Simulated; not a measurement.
Values are calculated unless marked as measured or tabulated.
Correlation energies from several functionals, in hartree. Species: Sc3+ [Ar]; Tb4+ [Xe] 4f7; Lr+ [Rn] 5f14 7s2; Rb [Kr] 5s1. Level of theory: non-relativistic Kohn-Sham, PBE, spin-polarised, spherical densities, point nucleus (a radial shooting solver on a logarithmic mesh with Libxc functionals). Every spin shell is full or empty, so the densities are truly spherical. Functionals are evaluated on that one density, not self-consistently.

functional,Sc3+,Tb4+,Lr+,Rb
PW92,-1.5508,-6.2281,-11.049,-3.3448
VWN5,-1.5581,-6.2547,-11.092,-3.3598
Chachiyo,-1.5250,-6.1462,-10.939,-3.2971
PBEsol,-0.87436,-3.9917,-7.4078,-2.0551
P86,-0.86087,-4.0029,-7.4517,-2.0494
PW91,-0.82875,-3.8258,-7.1183,-1.9509
TPSS,-0.75842,-3.5471,-6.6535,-1.8008
revTPSS,-0.77363,-3.5800,-6.7017,-1.8280
r2SCAN,-0.74506,-3.5859,-6.7351,-1.8132
B95,-0.90609,-4.4081,-8.3367,-2.1632
Tao-Mo,-0.70002,-3.4516,-6.5381,-1.7194

Timing: 4 timed runs behind this took 0.14 to 0.39 s of wall time each, on one thread (processor not recorded).
